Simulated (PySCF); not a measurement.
**Vertical excitation energies**

Compound: Ge(GeH3)2Me2, C2H12Ge3.
Structure used (PBE0-D3(BJ)/def2-SVP), in Å, numbered top down from 1:
```
atom  x, y, z in Å
Ge1   -0.1363    0.0075   -0.0890
Ge2   -0.1300   -0.0293    2.3390
H3    -1.5660    0.0547    2.9001
H4     0.6717    1.1561    2.9141
H5     0.5067   -1.3330    2.8629
Ge6    2.1559    0.0041   -0.8856
H7     2.9672   -1.1341   -0.2332
H8     2.8603    1.3364   -0.5576
H9     2.2095   -0.1954   -2.4160
C10   -1.0560    1.6179   -0.7337
H11   -1.0477    1.6432   -1.8337
H12   -0.5628    2.5261   -0.3590
H13   -2.1016    1.6197   -0.3915
C14   -1.0631   -1.5869   -0.7644
H15   -2.1017   -1.6053   -0.4013
H16   -0.5585   -2.5033   -0.4264
H17   -1.0760   -1.5789   -1.8645
```

Theory: TDDFT PBE0/def2-SVPD, vertical, gas phase, core orbitals frozen in the response in PySCF. Relativistic effects, spin–orbit coupling among them, are left out although an element past zinc is present.

```json
{"state": "S1", "E (eV)": "6.47", "E (kJ/mol)": "624", "λ (nm)": "191.7", "f": "0.027", "main configurations (H = HOMO, L = LUMO)": "H→L+1 (87%), H→L (11%)"}
{"state": "S2", "E (eV)": "6.50", "E (kJ/mol)": "627", "λ (nm)": "190.7", "f": "0.368", "main configurations (H = HOMO, L = LUMO)": "H→L (80%), H→L+1 (10%)"}
{"state": "S3", "E (eV)": "6.58", "E (kJ/mol)": "635", "λ (nm)": "188.5", "f": "0.012", "main configurations (H = HOMO, L = LUMO)": "H→L+2 (96%)"}
{"state": "S4", "E (eV)": "6.96", "E (kJ/mol)": "672", "λ (nm)": "178.1", "f": "0.061", "main configurations (H = HOMO, L = LUMO)": "H-1→L (64%), H→L+3 (29%)"}
{"state": "S5", "E (eV)": "7.00", "E (kJ/mol)": "675", "λ (nm)": "177.2", "f": "0.101", "main configurations (H = HOMO, L = LUMO)": "H→L+4 (37%), H→L+3 (27%), H-1→L+1 (19%)"}
{"state": "S6", "E (eV)": "7.00", "E (kJ/mol)": "675", "λ (nm)": "177.1", "f": "0.144", "main configurations (H = HOMO, L = LUMO)": "H→L+4 (58%), H→L+3 (17%), H-1→L+1 (13%)"}
{"state": "S7", "E (eV)": "7.13", "E (kJ/mol)": "688", "λ (nm)": "173.9", "f": "0.014", "main configurations (H = HOMO, L = LUMO)": "H-1→L+1 (66%), H→L+3 (21%), H-1→L (11%)"}
{"state": "S8", "E (eV)": "7.30", "E (kJ/mol)": "704", "λ (nm)": "169.9", "f": "0.043", "main configurations (H = HOMO, L = LUMO)": "H-1→L+2 (72%), H→L+5 (23%)"}
{"state": "S9", "E (eV)": "7.32", "E (kJ/mol)": "706", "λ (nm)": "169.4", "f": "0.022", "main configurations (H = HOMO, L = LUMO)": "H→L+5 (61%), H-2→L (14%), H-1→L+2 (12%)"}
{"state": "S10", "E (eV)": "7.52", "E (kJ/mol)": "726", "λ (nm)": "164.8", "f": "0.058", "main configurations (H = HOMO, L = LUMO)": "H-2→L (45%), H-1→L+3 (17%), H-2→L+1 (16%)"}
{"state": "S11", "E (eV)": "7.54", "E (kJ/mol)": "727", "λ (nm)": "164.5", "f": "0.118", "main configurations (H = HOMO, L = LUMO)": "H-1→L+3 (74%), H-2→L (10%)"}
{"state": "S12", "E (eV)": "7.62", "E (kJ/mol)": "735", "λ (nm)": "162.7", "f": "0.081", "main configurations (H = HOMO, L = LUMO)": "H-1→L+4 (78%), H-2→L+2 (8%)"}
{"state": "S13", "E (eV)": "7.72", "E (kJ/mol)": "744", "λ (nm)": "160.7", "f": "0.089", "main configurations (H = HOMO, L = LUMO)": "H-2→L+1 (70%), H-2→L (28%)"}
{"state": "S14", "E (eV)": "7.81", "E (kJ/mol)": "754", "λ (nm)": "158.7", "f": "0.028", "main configurations (H = HOMO, L = LUMO)": "H→L+6 (63%), H→L+8 (15%), H-1→L+5 (9%)"}
```

Triplets (Tamm–Dancoff): T1 5.64 eV, H→L (82%), H→L+1 (13%); T2 6.11 eV, H→L+2 (92%); T3 6.30 eV, H→L+1 (75%), H→L (13%); T4 6.37 eV, H→L+3 (48%), H-1→L (38%).

The lowest singlet comes at 192 nm (624 kJ/mol) in the vacuum ultraviolet; it is weak; its leading configuration is HOMO→LUMO+1 (87%). The strongest level in the table is S2 at 6.50 eV (191 nm, f = 0.368). S5/S6 lie within about 0.01 eV of each other. Löwdin shares by element: HOMO germanium 69%, hydrogen 5% or more (atoms not listed hold the other 26%); LUMO germanium 61%, hydrogen 12% or more (atoms not listed hold the other 27%). The listed states span 1.34 eV, and the widest gap between neighbours is 0.39 eV (S3 to S4). The oscillator strengths of these states sum to 1.165; summed over the whole spectrum of an exact calculation they would give the number of electrons, 120 (Thomas–Reiche–Kuhn). Of the 14 states listed, 14 reach f = 0.01 and none stays under 0.0005. Orbitals of the list HOMO-3 to LUMO+2 that lie within 0.01 eV of each other are written together with a slash and their weights summed (≥ marks a lower bound); for degenerate orbitals outside that list single weights are arbitrary. Singlets were solved by full linear response, triplets in the Tamm–Dancoff approximation. The highest level found (7.83 eV, f 0.013 so far) is left out, since the window may have cut off a degenerate partner.

On Intel Xeon at 2.50 GHz, one thread, shared host, this took 3.5 min (with the writing of density and orbital grids) and 1.2 GiB of memory at its peak.
